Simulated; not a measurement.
Input:

Input:
```yaml
crystal:
  periodic: [false, false, false]
  atoms:
    - {symbol: Se, position_ang: [-0.00000000, -0.00000000, -0.04223725]}
    - {symbol: H, position_ang: [0.00000000, 0.00000000, 1.43606650]}
basis:
  gaussian:
    orbitals: def2-TZVPD
hamiltonian:
  xc: {name: HSE06}
total_charge: -1
output: {forces: true}
```

### Question
Which total energy does the run end on?

### Answer
-2401.91491 Eh (HSE06/def2-TZVPD). The basis has 66 functions.
